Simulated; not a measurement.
Species: Al12P+, charge 1, multiplicity 1, gas phase. Level: PBE0-D3(BJ)/def2-SVPD // B3LYP-D3(BJ)/def2-SVP. The geometry has Ih symmetry (within 0.05 Å) and had no frequency check at the DFT level, so a distortion to lower symmetry isn't ruled out. 1 Ha = 27.2114 eV.

```json
[
 {"state (all at the geometry of the parent)": "parent, N electrons", "total energy (Ha)": "-3248.13810"},
 {"state (all at the geometry of the parent)": "N − 1 electrons", "total energy (Ha)": "-3247.75678"},
 {"state (all at the geometry of the parent)": "N + 1 electrons", "total energy (Ha)": "-3248.31527"}
]
```

### Question
Work out the vertical ionisation energy, the vertical electron affinity, and from them the chemical potential μ = −(IE + EA)/2, the hardness η = IE − EA and the electrophilicity μ²/(2η).

### Answer
IE = E(N − 1) − E(N) = 0.38132 Ha = 10.38 eV. EA = E(N) − E(N + 1) = 0.17717 Ha = 4.82 eV. Both are measured against an electron at rest far away. Fundamental gap IE − EA = 5.56 eV. μ = −(10.38 + 4.82)/2 = -7.60 eV. η = 5.56 eV. μ²/(2η) = 5.19 eV.
